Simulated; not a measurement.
Harmonic frequencies (cm⁻¹) at PBE0-D4/def2-TZVP from the program: 82, 144, 193, 252, 289, 358, 425, 509, 515, 749, 784, 834, 857, 897, 914, 932, 940, 952, 2207, 2210, 2222, 2228, 3904, 3915.

Each molecule was computed in one conformer, which needn't be the lowest.

Problem. Which molecule is it?
A. `O[SiH2][SiH2]O`
B. `CO[SiH](O)F`
C. `F[SiH2][GeH3]`
D. `O[SiH](O)[SiH3]`

Solution. D.

Wall times of runs on species here: PBE0-D4/def2-TZVP vibrational analysis (4 runs), 70 s to 3 min each. They ran on 2 to 4 threads of AMD EPYC 7R13 (where recorded), plus one NVIDIA H100 GPU for one of the runs. Some shared hosts and GPUs; development build.
